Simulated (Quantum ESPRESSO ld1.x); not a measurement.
Np26+, configuration [Kr] 4d10 4f14 5s2 5p5. Method: scalar-relativistic Kohn-Sham, relativistic LDA (MacDonald-Vosko exchange, VWN5 correlation), spin-unpolarised, spherical densities, point nucleus; computed with ld1.x of Quantum ESPRESSO 7.5.

Normalised radial functions P(r) = r R(r), r in bohr:

r,5p
0.002004,0.0189
0.002609,0.0286
0.003371,0.0425
0.004389,0.0635
0.005715,0.0939
0.007442,0.1366
0.009613,0.1919
0.01252,0.2638
0.0163,0.3457
0.02122,0.4225
0.02742,0.4637
0.0357,0.4281
0.04649,0.2660
0.06053,-0.0361
0.07819,-0.3917
0.1018,-0.6307
0.1326,-0.4976
0.1726,0.0733
0.2248,0.7355
0.2904,0.8661
0.3781,0.1597
0.4923,-0.9307
0.6411,-1.4987
0.8281,-1.1993
1.078,-0.5323
1.404,-0.1225
1.828,-0.0127

5p: eigenvalue -799.78 eV, 3 radial nodes at r = 0.0589, 0.168, 0.393 bohr, <r> = 0.672 bohr, 90 % of the charge inside 0.941 bohr.

Cost: the run behind this took 1.4 s (wall time) on one thread (processor not recorded).
